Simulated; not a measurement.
Species: C$_{5}$H$_{11}$O, charge 0, multiplicity 2. SMILES: CC(C)(C)O[CH2]
Geometry: optimised at B3LYP-D3(BJ)/def2-TZVP.

Dipole moments at this geometry, in debye (magnitudes).

```json
[
 {"level": "SVWN5/def2-TZVPD", "program": "unnamed code", "dipole (D)": "1.64"},
 {"level": "B97M-V/def2-TZVPD", "program": "unnamed code", "dipole (D)": "[?]"},
 {"level": "B3LYP/def2-TZVPD", "program": "unnamed code", "dipole (D)": "1.58"},
 {"level": "r2SCANh/def2-TZVPD", "program": "unnamed code", "dipole (D)": "1.52"},
 {"level": "r2SCAN0/def2-TZVPD", "program": "unnamed code", "dipole (D)": "1.52"},
 {"level": "HSE06/def2-TZVPD", "program": "unnamed code", "dipole (D)": "1.54"},
 {"level": "CAM-B3LYP/def2-TZVPD", "program": "unnamed code", "dipole (D)": "1.59"},
 {"level": "wB97M-V/def2-TZVPD", "program": "unnamed code", "dipole (D)": "1.58"},
 {"level": "CCSD(T)/aug-cc-pVDZ", "program": "unnamed code", "dipole (D)": "[?]"}
]
```

Task: Some entries are withheld; supply them.

Result: 
- B97M-V/def2-TZVPD, dipole (D): 1.54
- CCSD(T)/aug-cc-pVDZ, dipole (D): 1.53
